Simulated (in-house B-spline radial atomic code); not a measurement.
Atomic self-consistent-field run: the samarium ion Sm⁺. Method: scalar-relativistic (X2C) TPSSh, spin-polarised, spherical fractional occupations, Fermi nucleus of rms radius 5.0819 fm. Calculated with a radial B-spline atomic code at the basis-set limit.

Command:
```bash
python run_scf.py task.json out
```
Settings (nuclear radius in fm, mass in u):
```
Z                62
configuration    [Xe] 4f6 6s1
hamiltonian      x2c
method           tpssh
spin_polarised   True
nucleus          fermi
rms_radius       5.0819
atomic_mass      151.91974
speed_of_light   137.035999084
```

Output (hartree, bohr):
```
 radial grid: 81 intervals, B-splines of order 8, outer radius 60 bohr

 iter        energy (Eh)    residual
    1      -10426.070304    1.01e-01
    2      -10426.075605    1.85e-03
    3      -10426.075643    8.78e-04
    4      -10426.075650    5.16e-04
    5      -10426.075650    2.71e-04
    6      -10426.075652    1.32e-04
    7      -10426.075652    2.80e-05
    8      -10426.075652    4.27e-06
    9      -10426.075652    3.21e-07

 total energy                    -10426.07565
 kinetic                           11308.4237
 electron-nucleus                 -25542.7577
 Hartree                            4046.5831
 exact exchange                      -23.4431
 exchange-correlation               -214.8817

 orbital      occ     eigenvalue          <r>       <r^2>       <1/r>       r_max
 1s up      1.000     -1714.3216    0.0220392 0.000671032     73.5307     0.01366
 1s down    1.000     -1714.3211    0.0220392 0.000671033     73.5306     0.01366
 2s up      1.000      -280.7259    0.0963171   0.0110148     16.9338     0.08197
 2s down    1.000      -280.7254    0.0963163   0.0110146      16.934     0.08197
 2p up      3.000      -250.7337    0.0850576   0.0088478     15.0757      0.0659
 2p down    3.000      -250.7332    0.0850566  0.00884754     15.0758      0.0659
 3s up      1.000       -61.9497     0.254371   0.0740744     6.06897      0.2336
 3s down    1.000       -61.8881     0.254185   0.0739631     6.07446      0.2335
 3p up      3.000       -52.4989     0.252733   0.0741351     5.54574      0.2288
 3p down    3.000       -52.4331       0.2525   0.0739942      5.5512      0.2287
 3d up      5.000       -39.5132     0.231107   0.0628423     5.21357      0.1878
 3d down    5.000       -39.4542     0.230802   0.0626589     5.21901      0.1877
 4s up      1.000       -12.6577     0.579701    0.379323     2.49741      0.5401
 4s down    1.000       -12.4768     0.579436    0.378963     2.49784      0.5397
 4p up      3.000        -9.5370     0.613275    0.427821      2.2604      0.5632
 4p down    3.000        -9.3485     0.612965    0.427423     2.26103      0.5625
 4d up      5.000        -5.1032     0.671745    0.523788     1.97264      0.5884
 4d down    5.000        -4.8964     0.672046    0.524637     1.97193      0.5872
 5s up      1.000        -1.9019      1.40836     2.23114    0.947721       1.261
 5s down    1.000        -1.7947      1.43156     2.30542    0.927844       1.275
 5p up      3.000        -1.1410      1.64596     3.07769    0.793861       1.426
 5p down    3.000        -1.0573      1.67848     3.19956    0.774341       1.447
 4f up      6.000        -0.3824     0.982338     1.30929     1.37348      0.6134
 6s up      1.000        -0.3249        3.905     17.1027    0.321338       3.467

 Slater integrals (Eh)
   F0(4f up,4f up)               0.962956
   F2(4f up,4f up)               0.442822
   F4(4f up,4f up)               0.275054
   F6(4f up,4f up)               0.197116
   F0(4f up,6s up)               0.298033
   G3(4f up,6s up)               0.012395
   F0(6s up,6s up)               0.230710
```


Caution: exact exchange at fractional occupations of open shells leaves self-interaction of up to several eV.

One-electron X2C: radii and densities carry no picture-change correction, so inner-shell <1/r> comes out high (for 1s by about 2 % at Z = 33, 5 % at 54, 10 % at 75, 30 % at 118) and <r> low.

Timing: the run behind this took 0.65 s on one thread (processor not recorded).
